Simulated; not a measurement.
Results of a calculation; reference values are marked as such.
Bh IV, 104 electrons, occupied as [Rn] 5f14 6d4 (the NIST ground configuration).

Level of theory: non-relativistic Kohn-Sham, r2SCAN, spin-polarised, spherical densities, point nucleus; open shells are filled with parallel spins first (spin-orbit coupling, left out, can overturn this in heavy ions); meta-GGA in the generalised Kohn-Sham scheme; relativity is left out, which matters for an element this heavy (a radial shooting solver on a logarithmic mesh with Libxc functionals).

Energy parts (Ry):
total: -73476.4079
kinetic: 73463.9390
electron-nucleus: -174075.9970
Hartree: 28251.6631
exchange-correlation: -1116.0129

Orbitals (lengths in bohr, moments of r in powers of bohr; r(max) is where P^2 peaks; r(90%) holds 90 % of the orbital's charge):
orbital  occ.  eigenvalue (Ry)      <r^2>    r(max)  r(90%)
1s up       1        -10114.46  0.0002663  0.009380  0.0251
1s down     1        -10114.46  0.0002663  0.009380  0.0251
2s up       1        -1813.358   0.004042   0.05052  0.0899
2s down     1        -1813.341   0.004042   0.05052  0.0899
2p up       3        -1762.771   0.002957   0.03905  0.0797
2p down     3        -1762.759   0.002957   0.03905  0.0797
3s up       1        -482.8723    0.02379    0.1352   0.210
3s down     1        -482.8694    0.02379    0.1352   0.210
3p up       3        -457.3459    0.02155    0.1263   0.203
3p down     3        -457.3432    0.02155    0.1263   0.203
3d up       5        -409.6834    0.01609   0.09796   0.181
3d down     5        -409.6750    0.01609   0.09796   0.181
4s up       1        -134.0539     0.1011    0.2890   0.425
4s down     1        -134.0502     0.1011    0.2890   0.425
4p up       3        -121.5934     0.1001    0.2847   0.426
4p down     3        -121.5878     0.1000    0.2847   0.426
4d up       5        -98.23315    0.09588    0.2708   0.424
4d down     5        -98.22359    0.09588    0.2708   0.424
4f up       7        -65.49327    0.08310    0.2238   0.408
4f down     7        -65.48343    0.08309    0.2238   0.408
5s up       1        -32.76620     0.3959    0.5724   0.835
5s down     1        -32.74763     0.3961    0.5726   0.836
5p up       3        -27.43213     0.4202    0.5830   0.866
5p down     3        -27.41452     0.4203    0.5831   0.866
5d up       5        -17.82407     0.4849    0.6064   0.943
5d down     5        -17.80590     0.4845    0.6066   0.942
5f up       7         -5.89146     0.7286    0.6633    1.20
5f down     7         -5.85419     0.7176    0.6631    1.19
6s up       1         -6.56035      1.893     1.195    1.84
6s down     1         -6.38446      1.851     1.187    1.82
6p up       3         -4.94154      2.278     1.284    2.04
6p down     3         -4.72962      2.216     1.272    2.01
6d up       4         -2.47694      3.813     1.572    2.69
6d down     0         -2.19052      3.767     1.540    2.69

The highest occupied level is 6d up at -33.701 eV. The density falls to 0.001 e/bohr^3 at r = 3.55 bohr. Summed over all electrons, <r^2> = 54.05 bohr^2, which gives a Langevin (diamagnetic) susceptibility term of -42.8 x 10^-6 cm^3/mol. Virial ratio -V/T = 2.00017. Spin moment in Bohr magnetons: 4. The electron density at the nucleus is 8.886e+05 e/bohr^3.

Time and hardware: the run behind this took 0.27 s on one thread (processor not recorded).
